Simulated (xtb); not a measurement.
I4Sn, charge -1, doublet, geometry from GFN2-xTB of the parent state (such geometries of metal compounds can be far from the true shape) (a state made from the parent by changing its charge; the spin is typed, not shown lowest).

xtb was given this input:
```
$ xtb mol.xyz --gfn 0 --chrg -1 --uhf 1 --json

# file mol.xyz
5

I     -1.65170208    -0.64443435    -2.09048008
Sn     0.00000000    -0.00000000    -0.00000000
I      0.58452688     2.67655551    -0.08888920
I      2.31947770    -1.44851091    -0.18804700
I     -1.25230250    -0.58361025     2.36741629
```

Q: What is the computed partial charges in atom order (GFN0-xTB in xtb)?

A: I1 -0.30, Sn2 0.20, I3 -0.30, I4 -0.30, I5 -0.30

Q: Predict the total energy from GFN0-xTB.

A: -18.043833 Ha
